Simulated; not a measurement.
Reactions of `F[SiH2]C[SiH2]F`.

Gas-phase electronic energies from the program, PBE0-D4/def2-TZVP geometries. CCSD(T)/CBS adds triple-zeta CCSD(T) − MP2 to the extrapolated MP2 energy (def2 sets, frozen cores). This one scheme is used for every species. DFT in def2-TZVPP. B3LYP here is the variant with VWN-RPA as its local correlation; programs differ in this. Elements past krypton have def2 core potentials. For Sn outer-core shells are correlated without core-valence functions, which leaves a few kJ/mol of doubt a bond. One conformer a species, not always the lowest.

```
                                                                          reaction  CCSD/CBS(def2) (kJ/mol)  B3LYP-D4 (kJ/mol)  PBE0-D4 (kJ/mol)  r2SCAN-D4 (kJ/mol)
                                            `F[SiH2]C[SiH2]F` → `FC[SiH](F)[SiH3]`                      272                253               247                 259
                                   `F[SiH2]C[SiH2]F` + H₂ → `F[SiH2]C[SiH3]` + H–F                      114                117               107                 121
                                 `F[SiH2]C[SiH2]F` + H₂O → `O[SiH2]C[SiH2]F` + H–F                       46                 46                43                  46
                                 `F[SiH2]C[SiH2]F` + CH₄ → `C[SiH2]C[SiH2]F` + H–F                      141                145               132                 144
                             `F[SiH2]C[SiH2]F` + `NBO` → `NBO[SiH2]F` + `C[SiH2]F`                     -108               -109               -97                -105
                                            `F[SiH2]C[SiH2]F` → `F[SiH](F)C[SiH3]`                      -22                -23               -24                 -25
 `F[SiH2]C[SiH2]F` + `O[SiH2]C#C[SiH2]O` → `O[SiH2]C#C[SiH2]F` + `O[SiH2]C[SiH2]F`                        5                  4                 5                   5
                       `F[SiH2]C[SiH2]F` + `NCOC=O` → `O=CO[SiH2]F` + `NCC[SiH2]F`                      -90                -81               -75                 -76
                                         `F[SiH2]C[SiH2]F` → `FC(F)([SiH3])[SiH3]`                      494                462               461                 469
`F[SiH2]C[SiH2]F` + `[OH][SnH]1[CH2][S]1` → `F[SiH2][SnH]1[CH2][S]1` + `OC[SiH2]F`                      116                101                99                 109
```

Question: Give the CCSD(T)/CBS values in the same order. (Best estimate.)

Answer: the program gave: 271, 115, 45, 138, -106, -22, 4, -87, 489, 116 kJ/mol.

Largest T1 diagnostic: 0.015, for `O=CO[SiH2]F`.

Wall-clock times of runs on species here (2 to 14 atoms): PBE0-D4/def2-TZVPP single point (22 runs), 0.05 to 5.5 s each on 2 to 4 threads; r2SCAN-D4/def2-TZVPP single point (22 runs), 0.2 to 7.5 s each on 2 to 4 threads; B3LYP-D4/def2-TZVPP single point (22 runs), 0.1 to 8 s each on 2 to 4 threads; PBE0-D4/def2-TZVP relaxation (22 runs), 0.15 s to 3.4 min each on 2 to 4 threads; PBE0-D4/def2-TZVP vibrational analysis (19 runs), 0.15 s to 4.1 min each on 2 to 4 threads; CCSD(T)/def2-TZVPP single point (22 runs), 0.1 s to 7 min each on 2 to 4 threads, plus one NVIDIA H100 GPU for one of the runs. They ran on various AMD EPYC, Arm Neoverse and Intel Xeon processors (where recorded). Some hosts and some GPUs were shared with other jobs. The program was a development build.
